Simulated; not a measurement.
All-electron atom: Pm I in [Kr] 4d10 4f6 5s2 5p5 6s2 (not the ground configuration). Method: scalar-relativistic Kohn-Sham, r2SCAN, spin-unpolarised, spherical densities, finite nucleus; meta-GGA in the generalised Kohn-Sham scheme; Fermi nuclear charge, rms radius 4.962 fm; computed with a radial shooting solver on a logarithmic mesh with Libxc functionals.

Unscreened Slater integrals over Kohn-Sham orbitals (cm^-1).

| integral | value |
|---|---|
| F0(4f,4f) | 185010 |
| F2(4f,4f) | 82373 |
| F4(4f,4f) | 50730 |
| F6(4f,4f) | 36243 |
| F0(4f,6s) | 57630 |
| G3(4f,6s) | 2838.1 |
| F0(4f,5p) | 132680 |
| F2(4f,5p) | 49340 |
| G2(4f,5p) | 30696 |
| G4(4f,5p) | 22524 |
| F0(4f,5s) | 148400 |
| G3(4f,5s) | 32933 |
| F0(6s,6s) | 44846 |
| F0(6s,5p) | 56170 |
| G1(6s,5p) | 3662.3 |
| F0(6s,5s) | 56892 |
| G0(6s,5s) | 1935.4 |
| F0(5p,5p) | 116180 |
| F2(5p,5p) | 62524 |
| F0(5p,5s) | 124630 |
| G1(5p,5s) | 83238 |
| F0(5s,5s) | 135740 |

Derived for the open shells (J is the average intra-shell exchange parameter used in DFT+U). 4f: F4/F2 = 0.616, F6/F2 = 0.440, J = (286 F2 + 195 F4 + 250 F6)/6435 = 6606 cm^-1. 5p: J = F2/5 = 12500 cm^-1.

Run time: the calculation behind this took 0.31 s on one thread (processor not recorded).
